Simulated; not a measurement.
Someone proposes this structure and relaxes it. NiN, multiplicity 6.

```xyz
2

Ni     0.0311    -0.0002    -1.0145
N     -0.0311     0.0002     1.0145
```
Charge 0, spin multiplicity 6.

Question: Does this structure survive relaxation with PBE0/def2-TZVP, unrestricted, and what comes out?

Answer: After 5 energy evaluations the energy has fallen by 0.097 eV and the intended bonds are there. The end point (C∞v): minimum.

Final geometry:
Bond lengths (Å): Ni1–N2 1.863.

At this level the state lies 1.20 eV above the end found at multiplicity 4. At the end point <S²> = 8.76. Bonds are judged by distance (1.2 times the sum of covalent radii, 1.32 for bridging hydrogen, 1.5 where pieces are held stiffly; atoms across a flat four-ring of two O, N, S or halogen bridges, and doubly bridged s-block atoms, are not joined).
